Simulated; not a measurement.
The gradient vanishes at this geometry of [AlH3]+ (point group C2v).

```xyz
4

Al    -0.4381     0.0000     0.0000
H     -0.6082     0.0000     1.5442
H     -0.6082     0.0000    -1.5442
H      1.6546     0.0000     0.0000
```
Charge +1, spin multiplicity 2.

Problem. Minimum or saddle, according to frozen-core CCSD(T)/def2-TZVP, unrestricted?

Solution. Minimum. Modes (cm⁻¹): 238, 530, 554, 638, 2011, 2093. Another start of this set ends 0.56 kcal/mol lower at this level (planar with angles of 65°, 148° and 148°; that end against this one: Al–H 1.55/1.67 against 1.55/2.09 Å; sorted bond angles differing by up to 51°, perhaps another electronic state; C2v). At this point <S²> of the reference = 0.75.
